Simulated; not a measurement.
Input file:

```yaml
crystal:
  periodic: [false, false, false]
  atoms:
    - { symbol: Ge, position_ang: [0.0, 0.0, 0.0] }
    - { symbol: F, position_ang: [0.0, 0.0, 2.03] }
    - { symbol: F, position_ang: [1.5842, 0.0, -0.5594] }
    - { symbol: Ge, position_ang: [-1.1304, 1.9584, -0.7992] }
    - { symbol: H, position_ang: [-2.6003, 1.6043, -1.1405] }
    - { symbol: H, position_ang: [-1.1048, 3.0541, 0.2968] }
    - { symbol: H, position_ang: [-0.4177, 2.4843, -2.0712] }
    - { symbol: F, position_ang: [-0.7913, -1.3709, -0.5594] }
    - { symbol: S, position_ang: [0.9559, 2.2231, 0.8041] }
    - { symbol: H, position_ang: [2.0524, 1.9848, 1.6413] }
    - { symbol: H, position_ang: [0.4729, 1.0998, 1.926] }
basis:
  gaussian: { orbitals: def2-SVP }
hamiltonian:
  xc: hf
relax:
  f_tol: 0.15
  max_steps: 25
  restrain:
    - { distance: [0, 8], at: 2.25, k: 30.0 }
    - { distance: [10, 1], at: 0.92, k: 30.0 }
    - { distance: [0, 1], at: 2.88, k: 30.0 }
    - { distance: [10, 8], at: 2.6, k: 30.0 }
```

Launched with:

```bash
$ dft run input.yaml --threads 4 --pin off --max-ram 5120MiB --backend cpu --events-out ev --progress --plain --runs-dir out
```

Hardware: 4 threads of Arm Neoverse V2 (shared host).

Problem. Roughly how long does this run take, and how much memory?

Solution. 46 s, with a peak of 0.52 GiB, for 23 ionic steps.
